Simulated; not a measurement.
# Ligand exchange: CH5N + C2H7NZn → N2H4 + C3H8Zn

Species: CH5N (methylamine) `CN`, singlet; C2H7NZn `C[CH2][Zn][NH2]`, singlet; N2H4 (hydrazine) `NN`, singlet; C3H8Zn `C[CH2][Zn][CH3]`, singlet. The partners trade CH3 for NH2: N–CH3 and Zn–NH2 bonds give way to N–NH2 and Zn–CH3.

Shapes, held fixed at every level: PBE0-D4/def2-TZVP. Flexible molecules stand in one conformer, not always the lowest. Programs: an electronic-structure code. Electronic energies: no zero-point or thermal term.

Q: Estimate ΔE of this reaction.

A: wB97X-V/def2-TZVPP gives ΔE = +123.9 kJ/mol; the levels span +118.8 to +134.0. The median of the levels is +123.6. No measured value is set beside it here. Relativity is left out for Zn.

| level | kind | ΔE (kJ/mol) |
| --- | --- | --- |
| HF/def2-SVP | Hartree–Fock | +121.2 |
| HF/def2-TZVPP | Hartree–Fock | +134.0 |
| PBE-D4/def2-TZVPP | GGA | +118.8 |
| PBE0-D4/def2-TZVPP | global hybrid | +120.9 |
| r2SCAN0-D4/def2-TZVPP | global hybrid | +127.7 |
| wB97M-V/def2-TZVPP | range-separated hybrid | +123.6 |
| wB97X-V/def2-TZVPP | range-separated hybrid | +123.9 |

Timing: 31 timed runs behind this (inputs of 6 to 12 atoms) took 0.35 s to 3.3 min of wall time each (median 4.1 s), on 2 to 4 threads of AMD EPYC 7R13 or Arm Neoverse V1 (where recorded), plus one NVIDIA H100 GPU for one of the runs. Some hosts and some GPUs were shared, so the times are rough. The program was a development build.
